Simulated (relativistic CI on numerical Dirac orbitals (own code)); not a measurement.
# Radial parameters of Cf⁵²⁺

These numbers are calculated, not measured: Dirac-Coulomb-Breit CI, separate exchange-only KLI orbitals for each configuration, model QED (radiative potential, 1s self-energy scaled to tabulated hydrogen-like ionisation energies), unscaled Slater integrals (own radial code, finite nucleus).

Slater integrals F^k, G^k are unscaled and averaged over j, outside the closed core [Ar] 3d10; ζ comes from projecting the Hamiltonian with its Breit term on Σ l·s of the shell.

- 4s²4p⁶4d⁹4f: ζ(4d) = 241830, F^2(4d,4f) = 346760, F^4(4d,4f) = 224690, G^1(4d,4f) = 340670, G^3(4d,4f) = 239320, G^5(4d,4f) = 177190, ζ(4f) = 51601 cm⁻¹; <r>(4d) = 0.2905, <r^2>(4d) = 0.09671, <r>(4f) = 0.2675, <r^2>(4f) = 0.08097 (bohr units).
- 4s²4p⁵4d¹⁰4f: ζ(4p) = 2.1138e+06, F^2(4p,4f) = 352430, G^2(4p,4f) = 271900, G^4(4p,4f) = 201400, ζ(4f) = 51455 cm⁻¹; <r>(4p) = 0.2879, <r^2>(4p) = 0.09431, <r>(4f) = 0.2675, <r^2>(4f) = 0.08098 (bohr units).
- 4s4p⁶4d¹⁰4f: G^3(4s,4f) = 252910, ζ(4f) = 51884 cm⁻¹; <r>(4s) = 0.2727, <r^2>(4s) = 0.08394, <r>(4f) = 0.2674, <r^2>(4f) = 0.08091 (bohr units).

Averages of the first 10 configurations, taken without configuration mixing, which lowers the lowest level and can move excited configurations by several eV; other configurations of the list can lie among them:

```
Configuration  Parity  States  Average energy above the lowest level (eV)
   4s²4p⁶4d¹⁰    even       1                                         0.1
  4s²4p⁶4d⁹4f     odd     140                                       365.4
 4s²4p⁵4d¹⁰4f    even      84                                       833.3
  4s4p⁶4d¹⁰4f     odd      28                                      1283.6
  4s²4p⁶4d⁹5s    even      20                                       935.0
  4s²4p⁶4d⁹5p     odd      60                                      1128.2
  4s²4p⁶4d⁹5d    even     100                                      1330.9
 4s²4p⁵4d¹⁰5s     odd      12                                      1404.2
   4p⁶4d¹⁰4f²    even      91                                      2571.2
    4p⁶4d⁹4f³     odd    3640                                      2937.7
```

Timing: the calculation behind this needed 2 s of wall time on one thread of Intel Xeon Platinum 8375C (Ice Lake). The host was shared with other jobs, which can slow a run.
